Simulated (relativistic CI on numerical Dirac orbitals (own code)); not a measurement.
Ac LXIV: sensitivity of the levels to the model

Base calculation: Dirac-Coulomb-Breit CI, KLI orbitals optimised for each configuration, model QED, unscaled Slater integrals.

Configurations in the expansion (outside the closed core [Ne]): 3s2 3p6 3d8, 3s2 3p5 3d9, 3s2 3p4 3d10, 3s 3p6 3d9, 3p6 3d10, 3s 3p5 3d10, 3s2 3p6 3d7 4s, 3s2 3p6 3d7 4p, 3s2 3p4 3d9 4s, 3s2 3p6 3d7 4d, 3s2 3p4 3d9 4p, 3s2 3p5 3d8 4s, 3s2 3p6 3d7 4f, 3s2 3p4 3d9 4d, 3s2 3p5 3d8 4p, 3s 3p5 3d9 4s. Levels of other configurations are missing.

Variants: (1) Breit term removed; (2) only the first 3 configurations. Shifts of the energy above 3s2 3p6 3d8 3F_4, in eV, for the lowest level and the first level of each name with at least 55 % of one term (blank where a level changes its place among those of its configuration and J or its character, or is not in the variant):

| Level | Base | Δ(1) | Δ(2) |
| --- | --- | --- | --- |
| 3s2 3p6 3d8 3F_4 | 0.00 | 0.00 | 0.00 |
| 3s2 3p6 3d8 3F_3 | 160.77 | +2.45 | -0.06 |
| 3s2 3p6 3d8 1G_4 | 179.00 | +3.78 | -0.06 |
| 3s2 3p6 3d8 3P_1 | 180.33 | +0.72 | +0.01 |
| 3s2 3p6 3d8 3F_2 | 330.63 | +5.25 | +0.01 |
| 3s2 3p5 3d9 3F°_4 | 627.66 | +4.91 | +0.30 |
| 3s2 3p5 3d9 3D°_3 | 660.94 | +4.69 | +0.99 |
| 3s2 3p5 3d9 1P°_1 | 675.09 | +3.42 | +2.00 |
| 3s2 3p5 3d9 3P°_0 | 817.97 | +6.11 | +1.04 |
| 3s2 3p5 3d9 3F°_3 | 819.64 | +8.06 | +0.58 |
| 3s2 3p4 3d10 3P_2 | 1297.62 | +9.25 | +1.22 |
| 3s2 3p4 3d10 1S_0 | 1324.98 | +8.14 | +1.10 |
| 3s2 3p5 3d9 3F°_2 | 1582.10 | +15.69 | +0.54 |
| 3s 3p6 3d9 3D_3 | 1757.00 | +5.11 |  |
| 3s 3p6 3d9 3D_1 | 1921.92 | +7.50 |  |
| 3s2 3p4 3d10 3P_1 | 2084.60 | +16.97 | -0.06 |
| 3s2 3p4 3d10 1D_2 | 2103.30 | +17.43 | -7.16 |
| 3s 3p5 3d10 3P°_2 | 2386.64 | +9.89 |  |
| 3s 3p5 3d10 1P°_1 | 2432.67 | +9.40 |  |
| 3s2 3p6 3d7 4s 5F_4 | 2774.65 | +3.77 |  |
| 3s2 3p6 3d7 4s 3H_6 | 2792.97 | +6.87 |  |
| 3s2 3p6 3d7 4s 3P_0 | 2795.58 | +2.73 |  |

At this charge energies of transitions that change n are usually good to better than 1 %, and those within a shell (Δn = 0) to a few per cent.

Ionisation energy from the two ground configurations alone: base 7088.28 eV; Breit term removed 7094.4 eV. The NIST ASD value (theoretical) is 7088 eV.

LS names give the leading component of a level, which can be under half, so a name can repeat, a term be missing and a line seem to break the LS rules.

Cost: 3 timed runs behind this took 0.15 to 1.5 s of wall time each, on one thread (processor not recorded).
